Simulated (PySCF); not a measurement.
Steps of a relaxation of [Pb(CH3)3]−

[Pb(CH3)3]− (singlet). PySCF 2.14.0, RKS PBE0, Pb def2-SVP with ECP60, C def2-SVP, H def2-SVP; non-relativistic Hamiltonian with scalar-relativistic core potentials where named; density fitting; no spin-orbit coupling. Origin of the start: displaced along the imaginary mode. Columns: position (Å) and force (eV/Å). Energies are counted from the last step; some of the 35 steps are shown. Forces carry noise of the integration grid, about 0.01 to 0.03 eV/Å.

Run from Python with OMP_NUM_THREADS=2. Where DIIS fails, smearing, a level shift and second-order steps follow.
It took 2.5 min on 2 threads of Arm Neoverse V1 (shared host), from the converged density of the start.

```xyz
13
step 0  E = 2.775 eV
Pb    0.0000    0.0000   -0.0463     0.00    0.00   -1.69
C     2.6762   -0.0136    0.2500    -0.71   -0.40   -3.36
H     2.9257    0.4922   -0.8097    -0.79   -0.56    1.95
H     3.2204    0.5408    0.9719     0.94    0.59    1.25
H     3.1082   -1.0344    0.0463    -0.30    0.40    0.72
C    -1.3263    2.3244    0.2500     0.70   -0.41   -3.36
H    -1.8891    2.2876   -0.8097     0.88   -0.40    1.95
H    -2.0786    2.5185    0.9719    -0.98    0.52    1.25
H    -0.6583    3.2089    0.0463    -0.20   -0.46    0.72
C    -1.3498   -2.3109    0.2500     0.01    0.81   -3.36
H    -1.0366   -2.7798   -0.8097    -0.09    0.96    1.95
H    -1.1418   -3.0594    0.9719     0.04   -1.11    1.25
H    -2.4499   -2.1746    0.0463     0.50    0.06    0.72
```

```xyz
13
step 11  E = 0.055 eV
Pb    0.0000    0.0000   -1.2200     0.00    0.00    0.03
C     2.0109   -0.0008    0.0607     0.32    0.20   -0.41
H     2.8310    0.5205   -0.5004    -0.38   -0.27    0.28
H     1.8751    0.5097    1.0236    -0.05    0.10    0.15
H     2.3342   -1.0353    0.2659     0.03   -0.04   -0.04
C    -1.0048    1.7419    0.0607    -0.34    0.18   -0.41
H    -1.8662    2.1915   -0.5004     0.42   -0.20    0.28
H    -1.3789    1.3690    1.0236    -0.06   -0.10    0.16
H    -0.2705    2.5391    0.2659     0.02    0.05   -0.04
C    -1.0062   -1.7411    0.0607     0.02   -0.38   -0.41
H    -0.9647   -2.7119   -0.5004    -0.04    0.47    0.28
H    -0.4961   -1.8787    1.0236     0.11    0.00    0.16
H    -2.0637   -1.5038    0.2659    -0.05    0.00   -0.04
```

```xyz
13
step 23  E = 0.009 eV
Pb    0.0000    0.0000   -1.2750     0.00    0.00    0.01
C     1.9644   -0.0435    0.0527     0.04    0.00   -0.01
H     2.7207    0.6667   -0.3334    -0.05   -0.05    0.07
H     1.7121    0.2314    1.0929     0.03   -0.01   -0.05
H     2.4096   -1.0560    0.0559    -0.02    0.05   -0.01
C    -0.9445    1.7230    0.0527    -0.02    0.03   -0.01
H    -1.9378    2.0228   -0.3334     0.07   -0.02    0.07
H    -1.0564    1.3670    1.0929    -0.01    0.03   -0.05
H    -0.2903    2.6147    0.0559    -0.04   -0.04   -0.01
C    -1.0199   -1.6795    0.0527    -0.02   -0.04   -0.01
H    -0.7829   -2.6895   -0.3334    -0.02    0.07    0.07
H    -0.6556   -1.5984    1.0929    -0.02   -0.03   -0.05
H    -2.1193   -1.5588    0.0559     0.06   -0.01   -0.01
```

Problem. Where does the relaxation end?

Solution. It converges at step 34 in C3v:
```xyz
13
step 34  E = 0
Pb    0.0000    0.0000   -1.2694
C     1.9649   -0.0862    0.0528
H     2.6264    0.7708   -0.1664
H     1.6983   -0.0584    1.1235
H     2.5303   -1.0147   -0.1436
C    -0.9078    1.7448    0.0528
H    -1.9807    1.8892   -0.1664
H    -0.7985    1.4999    1.1235
H    -0.3864    2.6986   -0.1436
C    -1.0571   -1.6585    0.0528
H    -0.6457   -2.6599   -0.1664
H    -0.8997   -1.4415    1.1235
H    -2.1439   -1.6839   -0.1436
```

Problem. How did the contacts change?

Solution. 
```csv
contact,start (Å),end (Å)
Pb1–C2 (CH3),2.693,2.370
Pb1–C6 (CH3),2.693,2.370
Pb1–C10 (CH3),2.693,2.370
```
